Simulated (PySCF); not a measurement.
Cl2OSi. Atoms are numbered in the order given.

```xyz
4

Si     0.0000     0.0000    -0.5091
O      0.0000     0.0000    -2.0508
Cl     0.0000    -1.6522     0.6922
Cl     0.0000     1.6522     0.6922
```

Geometry: PBE-D3(BJ)/def2-SVP.

These are PBE/def2-TZVPD (PySCF) values and carry that method's errors.

ESP charges are fitted to the potential on shells at 1.4 to 2.0 van der Waals radii. Atomic charges (e):

| atom | ESP fit | IAO | meta-Löwdin |
|---|---|---|---|
| Si1 | 0.55 | ? | 1.11 |
| O2 | -0.46 | ? | -0.71 |
| Cl3 | -0.05 | ? | -0.20 |
| Cl4 | -0.05 | ? | -0.20 |

Task: What belongs in the gaps? (Estimate from the structure and the level; the computed values follow.)

Result: 
- Si1, IAO: 1.19
- O2, IAO: -0.74
- Cl3, IAO: -0.23
- Cl4, IAO: -0.23
